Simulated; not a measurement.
`[CH3][SnH]([F])[SiH3]`, charge 0, multiplicity 1.

Give a relaxed structure at PBE0-D4/def2-TZVP. (Estimate.)

Computed: 
Z-matrix (Å, degrees):
```
C
Sn 1 2.131
H 1 1.091 2 110.4
H 1 1.090 2 108.9 3 119.9
H 1 1.090 2 109.6 3 -120.4
F 2 1.939 1 103.4 3 -176.6
Si 2 2.567 1 116.6 3 69.8
H 2 1.713 1 112.1 3 -65.8
H 7 1.485 2 109.5 1 51.6
H 7 1.488 2 109.2 1 -67.8
H 7 1.485 2 110.0 1 172.3
```
This is one stationary point; other conformers may exist.

Wall-clock time of a run on this molecule: PBE0-D4/def2-TZVP vibrational analysis, 2.2 min. It ran on 4 threads of AMD EPYC 7B13. Shared host; development build.
